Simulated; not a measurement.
An input meant for Cr₂O⁺ (charge 1, quartet).

```yaml
crystal:
  periodic: [false, false, false]
  atoms:
    - {symbol: Cr, position_ang: [-1.771689, 2.533202, -1.519504]}
    - {symbol: Cr, position_ang: [-0.212706, -0.077478, 0.422428]}
    - {symbol: O, position_ang: [-1.047005, 1.318076, -0.614324]}
basis:
  gaussian: {orbitals: def2-TZVP}
total_charge: 1
magnetization: {spin_polarized: true, initial_magnetization: 3}
hamiltonian: {xc: {name: HF}}
correlation: {method: mp2, frozen_orbitals: {Cr: 0}}
scf: {omitted_lower_state_checks: [starts]}
```

```sh
$ dft run in.yaml --threads 4 --pin off --events-out ev --progress --plain --max-ram 3916MiB
```

Output, abridged:

```
Functional definition: HF
  name "HF"
  cite "Fock, Z. Phys. 61, 126 (1930) doi:10.1007/BF01340294"
  parent pbe
  exchange = exact_x
  correlation = 0
these checks for a lower state are left out or cut short: starts
Error: "frozen_orbitals" has no count for O
```

(1) What is wrong with this run?

## Answers

(1) Frozen orbitals are typed for one element alone, and the program wants a count for each (the count typed has to fit that element's core, too). The input was rejected before any iteration.

Time and hardware: the calculation behind this (3 atoms in its input) lasted 0.05 s of wall time on 4 threads of Arm Neoverse V2. The host was shared, and the program was a development build.
